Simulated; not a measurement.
Correlation energies from several functionals, in hartree. Species: Tm33+ [Kr]; Ge4+ [Ar] 3d10; Am2+ [Rn] 5f7; Ca2+ [Ar]. Calculated with a radial shooting solver on a logarithmic mesh with Libxc functionals: non-relativistic Kohn-Sham, exchange-only LDA, spin-polarised, spherical densities, point nucleus. Every spin shell is full or empty, so the densities are truly spherical. Functionals are evaluated on that one density, not self-consistently.

[
 {"functional": "PW92", "Tm33+": "-4.2846", "Ge4+": "-2.6702", "Am2+": "-9.9545", "Ca2+": "-1.5113"},
 {"functional": "VWN5", "Tm33+": "-4.3004", "Ge4+": "-2.6830", "Am2+": "-9.9940", "Ca2+": "-1.5184"},
 {"functional": "PZ", "Tm33+": "-4.2944", "Ge4+": "-2.6664", "Am2+": "-9.9583", "Ca2+": "-1.5085"},
 {"functional": "Wigner", "Tm33+": "-1.9924", "Ge4+": "-1.5129", "Am2+": "-4.9727", "Ca2+": "-0.94653"},
 {"functional": "Chachiyo", "Tm33+": "-4.2507", "Ge4+": "-2.6325", "Am2+": "-9.8444", "Ca2+": "-1.4854"},
 {"functional": "PBEsol", "Tm33+": "-2.3893", "Ge4+": "-1.6066", "Am2+": "-6.6230", "Ca2+": "-0.85707"},
 {"functional": "P86", "Tm33+": "-2.5448", "Ge4+": "-1.5943", "Am2+": "-6.6527", "Ca2+": "-0.84087"},
 {"functional": "AM05", "Tm33+": "-3.9868", "Ge4+": "-2.4663", "Am2+": "-9.4166", "Ca2+": "-1.3755"},
 {"functional": "OP (B88)", "Tm33+": "-1.9843", "Ge4+": "-1.3747", "Am2+": "-5.0364", "Ca2+": "-0.76730"},
 {"functional": "SCAN", "Tm33+": "-2.0909", "Ge4+": "-1.4005", "Am2+": "-5.9931", "Ca2+": "-0.72406"}
]

Timing: 4 timed runs behind this needed 0.26 to 0.67 s of wall time each, on one thread (processor not recorded).
